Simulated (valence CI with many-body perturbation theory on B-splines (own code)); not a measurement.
**Level structure of Th LXXVII**

Calculated by valence CI with perturbative core correlation (CI+MBPT): four valence electrons over a frozen Dirac-Fock core [Ne], a basis of 11 s, 11 p, 10 d, 8 f, 5 g, 2 h functions for each j, with the one-electron correlation potential Σ1, the two-electron term Σ2, the three-electron term Σ3, Breit, model QED; selected CI, second order for the rest, scaled by the run's own slope (own B-spline code, finite nucleus).

The last digits are not significant, and no measured levels were compared; by estimate large intervals hold to a few tenths of a per cent, small ones and those within an open d or f shell to about a per cent. Among the levels kept, up to 600 cm⁻¹ of a level comes from second order outside the variational space, and about a tenth of that is noise between levels of different J, which matters for small intervals.

Levels 91 to 135 of 165, with energies above the lowest level, (3s^2 3p1/2^2) J=0. "Leading %" is the weight of the configuration and term that name the level; weights of strongly mixed levels are sums over their largest components and can fall short. In the jj column 3d3/2^4 stands for four electrons in 3d with j = 3/2. Lifetimes count E1, E2, E3, M1 and M2 decay at the calculated energies, and are blank where another channel may lead or the interval is too uncertain; long ones can be off by a factor of two.

```tsv
No.	Configuration	Term	J	E (eV)	Leading %	g	Lifetime	Leading jj
91	3s 3p 3d2	1D°	2	2888.5	24	1.019	643 fs	3s 3p1/2 3d3/2 3d5/2 (97 %)
92	3s 3p 3d2	3D°	1	2896.4	51	0.987	530 fs	3s 3p1/2 3d3/2 3d5/2 (96 %)
93	3s 3p 3d2	3P°	0	2900.4	48		569 fs	3s 3p1/2 3d3/2 3d5/2 (96 %)
94	3s 3p 3d2	3D°	3	2911.0	23	1.237	56.9 fs	3s 3p1/2 3d3/2 3d5/2 (85 %)
95	3s 3p 3d2	3P°	2	2913.6	22	1.316	68.5 fs	3s 3p1/2 3d3/2 3d5/2 (99 %)
96	3s2 3d2	1S	0	2914.4	64		467 fs	3s^2 3d5/2^2 (97 %)
97	3p2 3d2	3F	2	2916.9	41	0.758	3.33 ps	3p1/2^2 3d3/2^2 (99 %)
98	3s 3p 3d2	3F°	4	2919.6	43	1.216	50.8 fs	3s 3p1/2 3d3/2 3d5/2 (88 %)
99	3s 3p 3d2	3D°	2	2933.0	21	1.171	44.8 fs	3s 3p1/2 3d3/2 3d5/2 (87 %)
100	3s 3p 3d2	3G°	3	2934.1	28	1.001	55.8 fs	3s 3p1/2 3d3/2 3d5/2 (91 %)
101	3s 3p 3d2	1P°	1	2946.7	14	1.090	40.3 fs	3s 3p1/2 3d3/2 3d5/2 (79 %)
102	3p2 3d2	3P	0	2950.4	59		3.22 ps	3p1/2^2 3d3/2^2 (99 %)
103	3s 3p3	3P°	2	3039.1	50	1.455	79.8 fs	3s 3p3/2^3 (99 %)
104	3s 3p 3d2	5D°	4	3067.5	33	1.284	580 fs	3s 3p1/2 3d5/2^2 (99 %)
105	3s 3p3	1P°	1	3084.6	35	1.166	33.5 fs	3s 3p3/2^3 (99 %)
106	3s 3p 3d2	3D°	2	3085.7	25	1.339	576 fs	3s 3p1/2 3d5/2^2 (99 %)
107	3s 3p 3d2	3G°	5	3088.4	38	1.197	763 fs	3s 3p1/2 3d5/2^2 (99 %)
108	3s 3p 3d2	3D°	3	3105.9	29	1.213	625 fs	3s 3p1/2 3d5/2^2 (99 %)
109	3s 3p 3d2	3G°	4	3108.8	29	1.058	627 fs	3s 3p1/2 3d5/2^2 (98 %)
110	3s 3p 3d2	3D°	3	3112.4	36	1.145	403 fs	3s 3p1/2 3d5/2^2 (96 %)
111	3s 3p 3d2	3F°	2	3118.3	25	1.059	460 fs	3s 3p1/2 3d5/2^2 (97 %)
112	3s 3p 3d2	3P°	1	3119.9	31	1.175	430 fs	3s 3p1/2 3d5/2^2 (97 %)
113	3s 3p 3d2	3P°	0	3123.0	76		523 fs	3s 3p1/2 3d5/2^2 (99 %)
114	3p2 3d2	3F	3	3131.7	33	1.063	1.17 ps	3p1/2^2 3d3/2 3d5/2 (99 %)
115	3s 3p 3d2	3P°	1	3146.1	48	1.287	433 fs	3s 3p1/2 3d5/2^2 (98 %)
116	3p2 3d2	3P	2	3146.3	23	1.155	1.10 ps	3p1/2^2 3d3/2 3d5/2 (99 %)
117	3p2 3d2	1G	4	3151.4	26	1.040	1.06 ps	3p1/2^2 3d3/2 3d5/2 (99 %)
118	3p2 3d2	3P	1	3153.8	38	1.491	1.03 ps	3p1/2^2 3d3/2 3d5/2 (99 %)
119	3p4	1D	2	3286.8	28	1.244	71.5 fs	3s 3p3/2^2 3d3/2 (57 %)
120	3p4	3P	1	3297.0	61	1.589	53.8 fs	3p1/2 3p3/2^3 (61 %)
121	3s 3p2 3d	5P	1	3312.1	27	1.604	40.0 fs	3s 3p3/2^2 3d3/2 (77 %)
122	3s 3p2 3d	5D	3	3312.5	24	1.267	72.8 fs	3s 3p3/2^2 3d3/2 (98 %)
123	3p4	1D	2	3317.8	22	1.235	45.7 fs	3s 3p3/2^2 3d3/2 (65 %)
124	3s 3p2 3d	3F	4	3319.9	43	1.199	73.7 fs	3s 3p3/2^2 3d3/2 (99 %)
125	3s 3p2 3d	3D	1	3354.3	59	0.646	41.9 fs	3s 3p3/2^2 3d3/2 (95 %)
126	3p2 3d2	3F	4	3357.8	33	1.172	702 fs	3p1/2^2 3d5/2^2 (99 %)
127	3s 3p2 3d	3D	2	3370.8	45	1.107	42.6 fs	3s 3p3/2^2 3d3/2 (92 %)
128	3p2 3d2	3P	2	3371.1	21	1.187	399 fs	3p1/2^2 3d5/2^2 (95 %)
129	3s 3p2 3d	3P	0	3371.5	81		28.7 fs	3s 3p3/2^2 3d3/2 (96 %)
130	3s 3p2 3d	3F	3	3371.8	33	0.990	29.7 fs	3s 3p3/2^2 3d3/2 (99 %)
131	3s 3p2 3d	3D	1	3383.9	50	0.994	25.1 fs	3s 3p3/2^2 3d3/2 (88 %)
132	3s 3p2 3d	3F	2	3390.0	26	1.033	21.5 fs	3s 3p3/2^2 3d3/2 (78 %)
133	3p2 3d2	3P	0	3405.2	62		521 fs	3p1/2^2 3d5/2^2 (98 %)
134	3s 3p2 3d	5F	5	3481.8	63	1.306	274 fs	3s 3p3/2^2 3d5/2 (100 %)
135	3s 3p2 3d	3F	4	3486.4	51	1.310	215 fs	3s 3p3/2^2 3d5/2 (99 %)
```

Where two levels of one J and parity lie close, their mixing, g and order are uncertain.

Cost: the run behind this needed 3.5 min on one thread of Arm Neoverse N1. The host was shared, so the time is rough.
